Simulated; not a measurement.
Results of a calculation; reference values are marked as such.
All-electron atom: the europium ion Eu4+ in [Xe] 4f5 (the NIST ground configuration). Code: a radial shooting solver on a logarithmic mesh with Libxc functionals. Model: scalar-relativistic Kohn-Sham, LDA (Slater exchange, Perdew-Wang correlation), spin-polarised, spherical densities, point nucleus; open shells are filled with parallel spins first (spin-orbit coupling, left out, can overturn this in heavy ions).

Unscreened Slater integrals over Kohn-Sham orbitals (eV). They are taken over the spin-up orbitals. Empty in this configuration: 5d.

integral     value
F0(4f,4f)   30.761
F2(4f,4f)   14.746
F4(4f,4f)   9.2747
F6(4f,4f)   6.6788
F0(4f,5p)   19.704
F2(4f,5p)   6.9187
G2(4f,5p)   3.4232
G4(4f,5p)   2.7088
F0(4f,5s)   21.749
G3(4f,5s)   3.9941
F0(4f,4d)   33.785
F2(4f,4d)   16.308
F4(4f,4d)   10.434
G1(4f,4d)   19.198
G3(4f,4d)   12.089
G5(4f,4d)   8.5562
F0(4f,5d)   15.730
F2(4f,5d)   4.3563
F4(4f,5d)   2.1908
G1(4f,5d)   1.9260
G3(4f,5d)   1.6508
G5(4f,5d)   1.2825
F0(5p,5p)   16.452
F2(5p,5p)   8.9182
F0(5p,5s)   17.426
G1(5p,5s)   11.752
F0(5p,4d)   20.467
F2(5p,4d)   5.9625
G1(5p,4d)   1.6805
G3(5p,4d)   1.6500
F0(5p,5d)   14.042
F2(5p,5d)   7.0948
G1(5p,5d)   8.4770
G3(5p,5d)   5.2974
F0(5s,5s)   18.662
F0(5s,4d)   22.769
G2(5s,4d)   2.4716
F0(5s,5d)   14.567
G2(5s,5d)   5.6134
F0(4d,4d)   37.846
F2(4d,4d)   19.244
F4(4d,4d)   12.882
F0(4d,5d)   16.136
F2(4d,5d)   3.5186
F4(4d,5d)   1.5274
G0(4d,5d)  0.79416
G2(4d,5d)  0.95645
G4(4d,5d)  0.79224
F0(5d,5d)   12.558
F2(5d,5d)   6.7143
F4(5d,5d)   4.5170

Derived for the open shells (J is the average intra-shell exchange parameter used in DFT+U). 4f: F4/F2 = 0.629, F6/F2 = 0.453, J = (286 F2 + 195 F4 + 250 F6)/6435 = 1.196 eV.

Time and hardware: the calculation behind this took 0.28 s of wall time on one thread (processor not recorded).
